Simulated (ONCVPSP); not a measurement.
**Before and after: ONCV potential for berkelium**

```json
{"Element": "berkelium", "Generator": "ONCVPSP 4.0.1", "Type": "optimised norm-conserving Vanderbilt (ONCV)", "Functional": "PBE", "Relativity": "scalar-relativistic", "Frozen core": "[Xe] 4f14 5d10", "Valence charge": "19", "Reference configuration": "5f9 6s2 6p6 7s1 (charge +1)", "Partial waves": "6s+7s: rc 2.10 bohr, ncon 3, nbas 7, qcut 6.3 1/bohr, 2 projectors; 6p: rc 2.50 bohr, ncon 5, nbas 9, qcut 6 1/bohr, 2 projectors, debl 1.5 Ha; d scattering state at 0.4 Ha: rc 2.35 bohr, ncon 4, nbas 7, qcut 3.7 1/bohr, 1 projector; 5f: rc 1.70 bohr, ncon 3, nbas 7, qcut 8.6 1/bohr, 2 projectors, debl 2.4 Ha", "Local potential": "polynomial inside 1.15 bohr (lpopt 3, dvloc0 2 Ha)", "Core correction": "polynomial model core, fcfact 0.5"}
```

In the d channel the program set the typed energies aside and used 0.050 Ha.

Change: s: rc 3.08.

Cutoffs: the cutoffs (Ha) at which the residual kinetic energy of the hardest occupied pseudo-wave falls to 1 and 0.1 mHa per electron; they do not see the model core or the augmentation charge, which bear on the density cutoff. Errors are all-electron minus pseudo energies relative to the spin-unpolarised reference configuration.

Predict the effect on cutoff, ghosts and configuration errors.

The potential gets neither clearly harder nor softer (33 Ha and 40 Ha → 33 Ha and 40 Ha); both files keep a bound ghost (s); the errors of the 4 common tests hardly move.

| quantity | base | changed |
| --- | --- | --- |
| cutoff, loose | 33 Ha | 33 Ha |
| cutoff, tight | 40 Ha | 40 Ha |
| loose cutoff by channel | s 13 Ha, p 12 Ha, f 33 Ha | s 7.0 Ha, p 12 Ha, f 33 Ha |
| bound ghosts | s | s |
| GHOST(+) flags under 300 eV | p at 87.7 eV | p at 87.7 eV |
| error for 5f9 6s2 6p6 7s2, meV [ΔE -6.53 eV] | +5.3 | +5.1 |
| error for 5f9 6s2 6p6 7s0, meV [ΔE 12.18 eV] | -8.3 | -9.1 |
| error for 5f8 6s2 6p6 7s0, meV [ΔE 36.78 eV] | +84 | +84 |
| error for 5f8 6s2 6p6 6d1 7s1, meV [ΔE 4.94 eV] | +112 | +119 |
| p: phases at 2.54 bohr within 0.05 rad from the reference energy up to (Ha; the scan ends near 5) | 2.9 | 2.9 |
| d: phases at 2.39 bohr within 0.05 rad from the reference energy up to (Ha; the scan ends near 5) | 1.2 | 1.2 |
| f: phases at 1.73 bohr within 0.05 rad from the reference energy up to (Ha; the scan ends near 5) | to the end of the scan | to the end of the scan |
| rms error of d²Exc/dni dnj with the model core, mHa | 1.62 | 2.30 |

 A true bound ghost makes a file unfit for plane-wave use even where its test errors are small: the radial tests pick states by their node count and pass the ghost by.

Timing: of two timed runs behind this, the shorter took 6.2 s of wall time and the longer 6.5 s, on one thread (processor not recorded).
